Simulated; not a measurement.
Calculated with an electronic-structure code (gas phase, PBE0-D4/def2-TZVP geometries, no zero-point term in ΔE). CBS: MP2 limit from def2 TZ/QZ plus the TZ coupled-cluster correction, frozen cores. This one scheme is used for every species. DFT in def2-TZVPP. HSE06 is defined as in plane-wave codes. One conformer a species, not always the lowest.

Consider the formal exchange of groups at a C–O bond: `F[SiH]([SiH3])OC=S` + `BC` → `CBC=S` + `O[SiH](F)[SiH3]`.

`F[SiH]([SiH3])OC=S`:

```xyz
11

F     2.272   -0.335    0.135
Si    0.839   -0.159    0.815
Si   -0.178    1.768   -0.055
O    -0.050   -1.535    0.494
C    -0.668   -1.831   -0.649
S    -1.482   -3.187   -0.914
H     1.017   -0.187    2.281
H    -0.254    1.688   -1.537
H     0.631    2.950    0.339
H    -1.547    1.883    0.509
H    -0.579   -1.054   -1.418
```

`BC`:

```xyz
7

B    -0.852   -0.194    0.094
C     0.646    0.115   -0.144
H    -1.699    0.605   -0.192
H    -1.194   -1.210    0.630
H     0.853    0.824   -0.947
H     0.953    0.621    0.789
H     1.293   -0.760   -0.231
```

`CBC=S`:

Z-matrix (Å, degrees):
```
C
B 1 1.567
H 1 1.091 2 114.4
H 1 1.099 2 107.2 3 -119.4
H 1 1.093 2 111.9 3 124.8
C 2 1.533 1 122.9 3 13.1
S 2 2.365 1 115.5 3 -35.7
H 2 1.200 1 120.7 3 -170.0
H 6 1.088 2 138.4 1 86.5
```

`O[SiH](F)[SiH3]`:

```xyz
9

O    -1.797   -0.436   -0.493
Si   -0.661    0.598    0.071
F    -1.016    1.045    1.569
Si    1.371   -0.560    0.072
H    -2.668   -0.096   -0.704
H    -0.664    1.859   -0.719
H     2.437    0.304    0.645
H     1.740   -0.914   -1.325
H     1.257   -1.800    0.882
```

```json
{"level": "HSE06-D4", "ΔE (eV)": "-0.63"}
{"level": "BHLYP", "ΔE (eV)": "-0.53"}
{"level": "MP2/def2-TZVPP", "ΔE (eV)": "-0.66"}
{"level": "SCS-MP2/def2-TZVPP", "ΔE (eV)": "-0.59"}
```

Task: What does CCSD(T)/CBS give? (An estimate is asked.)

Result: Computed: -0.67 eV. The listed levels differ from it by 0.04, 0.14, 0.01, 0.08 eV.

Task: What do rigid-rotor, harmonic-oscillator terms from PBE0-D4/def2-TZVP frequencies (298.15 K, 1 bar) make of the CCSD(T)/CBS value? (An estimate is asked.)

Result: The calculation gave: ΔZPE = +0.05 eV, ΔH = -0.64 eV, ΔS = -3 J/(mol·K), ΔG = -0.63 eV. Modes under 50 cm⁻¹ make the entropy rough.

Largest T1 diagnostic among the species: 0.019.

Leaving LDA and LC-ωPBE aside and taking each functional with its dispersion term where it has one, the values, not all of them listed here, spread over 0.14 eV, from PBE-QIDH to CAM-B3LYP-D4. LDA lies −0.03 eV from PBE without D4. At CCSD(T), def2-SVP lies +0.15 eV from the extrapolated value and def2-TZVPP +0.03 eV.

CCSD(T)/CBS has its own doubt, a few kJ/mol and more with outer-core shells, so smaller differences from it don't rank the levels.

Wall-clock times of runs on species here (7 to 11 atoms): LC-wPBE/def2-TZVPP single point (3 runs), 1.5 to 4.1 s each on 2 to 4 threads; PBE0-D4/def2-TZVPP single point (4 runs), 1.3 to 5 s each on 2 to 4 threads; CAM-B3LYP-D4/def2-TZVPP single point (4 runs), 1.6 to 20 s each on 2 to 4 threads; HSE06-D4/def2-TZVPP single point, 19 s on 2 threads; CCSD(T)/def2-TZVPP single point (4 runs), 7 s to 6.4 min each on 2 to 4 threads; PBE0-D4/def2-TZVP vibrational analysis (4 runs), 38 s to 5 min each on 2 to 4 threads. They ran on Arm Neoverse V1 or Arm Neoverse V2 (where recorded). Some hosts were shared with other jobs. The program was a development build.
